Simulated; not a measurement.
Ra XIII, 76 electrons, occupied as [Xe] 4f14 5d8 (the NIST ground configuration).

Calculated with a radial shooting solver on a logarithmic mesh with Libxc functionals: scalar-relativistic Kohn-Sham, r2SCAN, spin-polarised, spherical densities, finite nucleus; open shells are filled with parallel spins first (spin-orbit coupling, left out, can overturn this in heavy ions); meta-GGA in the generalised Kohn-Sham scheme; Fermi nuclear charge, rms radius 5.7211 fm.

Energy parts (eV):
| part | energy |
|---|---|
| total | -678261.43 |
| kinetic | 783483.05 |
| electron-nucleus | -1690912.01 |
| Hartree | 240873.34 |
| exchange-correlation | -11705.81 |

Orbitals (lengths in bohr, moments of r in powers of bohr; <r^-3> diverges for s and p1/2; r(max) is where P^2 peaks; r(90%) holds 90 % of the orbital's charge):
orbital,occ.,eigenvalue (eV),<1/r>,r(max),<r^-3>,r(90%)
1s up,1,-104434.1,113.5,0.008783,-,0.0269
1s down,1,-104434.1,113.5,0.008783,-,0.0269
2s up,1,-19383.41,26.74,0.05164,-,0.0954
2s down,1,-19382.84,26.74,0.05164,-,0.0954
2p up,3,-16366.64,22.83,0.04363,39430,0.0922
2p down,3,-16366.18,22.83,0.04363,39430,0.0922
3s up,1,-4963.594,9.900,0.1458,-,0.232
3s down,1,-4963.486,9.899,0.1458,-,0.232
3p up,3,-4112.726,8.784,0.1474,9423,0.241
3p down,3,-4112.574,8.784,0.1474,9423,0.241
3d up,5,-3320.501,8.180,0.1205,1084,0.226
3d down,5,-3320.136,8.180,0.1205,1084,0.226
4s up,1,-1366.689,4.296,0.3258,-,0.491
4s down,1,-1366.268,4.294,0.3258,-,0.491
4p up,3,-1086.904,3.824,0.3458,2417,0.531
4p down,3,-1086.563,3.823,0.3459,2415,0.531
4d up,5,-786.1749,3.450,0.3498,251.5,0.568
4d down,5,-785.7456,3.450,0.3499,251.4,0.568
4f up,7,-461.7641,3.095,0.3082,54.61,0.602
4f down,7,-461.2384,3.096,0.3082,54.65,0.601
5s up,1,-427.9229,1.905,0.6870,-,1.02
5s down,1,-425.5757,1.911,0.6853,-,1.02
5p up,3,-342.5269,1.669,0.7586,549.3,1.14
5p down,3,-339.7952,1.673,0.7572,553.2,1.14
5d up,5,-245.4586,1.413,0.8575,48.93,1.34
5d down,3,-242.5834,1.413,0.8567,49.05,1.34

The highest occupied level is 5d down at -242.58 eV. The spin density at the nucleus is -30.43 e/bohr^3 (1s -0.36, 2s -9.96, 3s 2.57, 4s 16.33, 5s -39.02). The electron density at the nucleus is 4.845e+06 e/bohr^3 (large components only). The density falls to 0.001 e/bohr^3 at r = 2.16 bohr. Spin moment in Bohr magnetons: 2. Summed over all electrons, <r^2> = 19.18 bohr^2, which gives a Langevin (diamagnetic) susceptibility term of -15.2 x 10^-6 cm^3/mol.

Cost: the calculation behind this took 0.33 s of wall time on one thread (processor not recorded).
